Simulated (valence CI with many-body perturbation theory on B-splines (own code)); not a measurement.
**Ir⁴⁺: what the settings do**

Computed by relativistic CI+MBPT: five valence electrons over a frozen Dirac-Fock core [Xe] 4f14, radial functions for each j: 6 s, 6 p, 5 d, 5 f, 1 g, with the one-electron correlation potential Σ1, the two-electron term Σ2, the three-electron term Σ3, Breit, model QED; selected CI, second order for the rest, scaled by the run's own slope (own B-spline code, finite nucleus).

No measured spectrum was set against this ion. As an estimate, terms of the open shell hold to 2 to 4 % of their energy, and close levels can change places; different configurations can be misplaced against each other by 1,000 to 8,000 cm⁻¹. Among the levels kept, up to 710 cm⁻¹ of a level comes from second order outside the variational space, and about a tenth of that is noise between levels of different J, which matters for small intervals. Only levels of the ground parity were solved; by the run's estimate the other parity begins above the list, which can be wrong where configurations are misplaced.

The reference run has the lowest level 5d5 6S_5/2 and an ionisation energy of 57.5351 eV. Its largest variational space holds 9997 state functions.

Names give the largest LS component (configuration and term), which can be under half, so a name can repeat, a term be missing and a line seem to break the LS rules; names also repeat where a configuration has a term twice. Letters in brackets count levels of one name in rising energy.

Changed runs:
A. Breit term on → off; QED terms on → off
B. box radius (bohr) 15.75 → 27.59; scale of Σ1 1 → 1.1
C. Davidson tolerance 2e-05 → 0.0003
D. scale of Σ1 1 → -1 (bad on purpose)

Excitation energies of the reference run in cm⁻¹, and shifts in cm⁻¹:

| Level | Reference | A | B | C | D |
| --- | --- | --- | --- | --- | --- |
| 5d5 4G_5/2 [a] | 17926 | -149 | -33 | 0 | +686 |
| 5d5 4G_7/2 | 23152 | -16 | +22 | +0.1 | -429 |
| 5d5 4D_3/2 [a] | 24098 | -45 | +19 | 0 | -353 |
| 5d5 4G_11/2 | 24510 | +34 | +33 | 0 | -664 |
| 5d5 4G_5/2 [b] | 24843 | +22 | +43 | 0 | -822 |
| 5d5 4G_9/2 | 25442 | +49 | +46 | -0.1 | -918 |
| 5d5 4P_1/2 | 27281 | +2.1 | +44 | 0 | -857 |
| 5d5 4D_7/2 | 30550 | +82 | +71 | 0 | -1393 |
| 5d5 2D_5/2 | 32581 | +38 | +61 | +0.1 | -1207 |
| 5d5 4D_1/2 | 34751 | +125 | +103 | 0 | -2018 |
| 5d5 2I_11/2 | 35544 | +93 | +73 | 0 | -1366 |
| 5d5 4D_3/2 [b] | 36060 | +118 | +100 | -0.1 | -2019 |
| Ionisation energy (eV) | 57.5351 | -0.0412 | +0.1232 | 0 | -2.4263 |

Run times: 5 timed runs behind this needed 2.1 to 2.2 min of wall time each (median 2.1 min), on one thread of AMD EPYC 7R43 (Zen 3). The hosts were shared with other jobs, which can slow a run.
